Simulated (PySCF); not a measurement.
Compound: C₆H₆O₂.
SMILES with atom numbers: `[CH3:1][C:2](=[O:3])[c:4]1[cH:5][cH:6][o:7][cH:8]1` (hydrogens: H9, H10, H11 on C1; H12 on C5; H13 on C6; H14 on C8)

Torsions of this conformer, `[CH3:1][C:2](=[O:3])[c:4]1[cH:5][cH:6][o:7][cH:8]1`: C1–C2–C4–C5 0°.

The closed-shell ground state was solved at several levels (PySCF, density fitting, gas phase, non-relativistic). The structure is a single PBE0-D3(BJ)/def2-TZVP conformer in the gas phase; no vibrational or solvent corrections.

```csv
level,basis functions,HOMO (eV),LUMO (eV),gap (eV),dipole (D)
KT3/pcSseg-2,372,-5.90,-2.21,3.69,3.09
PBE0/pcSseg-2,372,-7.13,-1.28,5.85,3.23
B97-2/pcSseg-2,372,-6.88,-1.34,5.54,3.21
```

Task: What might wB97X-D/pcSseg-2 (372 basis functions) give for the same quantities?

Result: HOMO -8.92 eV, LUMO 0.54 eV, gap 9.46 eV, dipole 3.24 D.

Task: Over all these levels, which gives the widest orbital gap and which the narrowest?

Result: wB97X-D/pcSseg-2 (range-separated hybrid) has the widest, 9.46 eV, and KT3/pcSseg-2 (GGA) the narrowest, 3.69 eV. From the narrowest to the widest the HOMO moves by -3.02 eV and the LUMO by +2.75 eV.

Task: In the pcSseg-2 basis, how does the gap go with the fixed share of exact exchange?

Result: KT3 (0 %) 3.69 eV; B97-2 (21 %) 5.54 eV; PBE0 (25 %) 5.85 eV. Each rise in the share widens the gap here.

Task: How far do the dipole and the HOMO energy spread over the levels?

Result: The dipole runs from 3.09 to 3.24 D (mean 3.19 D) and the HOMO from -8.92 to -5.90 eV.

Wall-clock times with 14 atoms in the input: B97-2/pcSseg-2 NMR shielding, 83 s; PBE0/pcSseg-2 NMR shielding, 95 s; KT3/pcSseg-2 NMR shielding, 1.7 min; wB97X-D/pcSseg-2 NMR shielding, 1.8 min. They ran on one thread of Arm Neoverse V1. Each time covers all that its run computed. The hosts were shared with other jobs.
